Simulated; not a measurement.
Values are calculated unless marked as measured or tabulated.
The nobelium ion No+, 101 electrons, occupied as [Rn] 5f11 6d2 7p2 (not the ground configuration).

Code: a radial shooting solver on a logarithmic mesh with Libxc functionals. Model: Dirac Kohn-Sham, PBE, spin-unpolarised, spherical densities, point nucleus; open shells are shared between the two j in proportion to 2j + 1.

Energy parts (hartree):
| part | energy |
|---|---|
| total | -36810.1138 |
| kinetic | 48536.6498 |
| electron-nucleus | -98175.6146 |
| Hartree | 13411.5445 |
| exchange-correlation | -582.6935 |

Orbitals (lengths in bohr, moments of r in powers of bohr; r(max) is where P^2 peaks):
orbital      occ.  eigenvalue (hartree)    r(max)      <r>
1s1/2           2             -5513.450  0.006594  0.01157
2s1/2           2             -1073.315   0.04101  0.04770
2p1/2           2             -1037.435   0.02829  0.03802
2p3/2           4             -798.5786   0.03864  0.04974
3s1/2           2             -280.1761    0.1167   0.1251
3p1/2           2             -264.0435    0.1073   0.1168
3p3/2           4             -207.5232    0.1276   0.1377
3d3/2           4             -183.4127   0.09731   0.1180
3d5/2           6             -172.7588    0.1025   0.1240
4s1/2           2             -76.19040    0.2587   0.2695
4p1/2           2             -68.74304    0.2539   0.2665
4p3/2           4             -53.25991    0.2920   0.3060
4d3/2           4             -41.88550    0.2784   0.2991
4d5/2           6             -39.17767    0.2888   0.3103
4f5/2           6             -24.19315    0.2400   0.2920
4f7/2           8             -23.43185    0.2444   0.2973
5s1/2           2             -18.44859    0.5240   0.5449
5p1/2           2             -15.35156    0.5340   0.5603
5p3/2           4             -11.25886    0.6088   0.6419
5d3/2           4              -6.81175    0.6410   0.6962
5d5/2           6              -6.20688    0.6638   0.7232
6s1/2           2              -3.23352     1.082    1.172
6p1/2           2              -2.26324     1.161    1.286
6p3/2           4              -1.55443     1.363    1.529
5f5/2     4.71429              -1.24159    0.7644   0.9490
5f7/2     6.28571              -1.14329    0.7796   0.9744
6d3/2         0.8              -0.52190     1.757    2.171
6d5/2         1.2              -0.47210     1.853    2.303
7p1/2    0.666667              -0.35425     3.119    3.553
7p3/2     1.33333              -0.27932     3.708    4.175

The highest occupied level is 7p3/2 at -7.601 eV. The density falls to 0.001 e/bohr^3 at r = 5.18 bohr. Summed over all electrons, <r^2> = 89.21 bohr^2, which gives a Langevin (diamagnetic) susceptibility term of -70.7 x 10^-6 cm^3/mol.

Time and hardware: the run behind this took 0.34 s of wall time on one thread (processor not recorded).
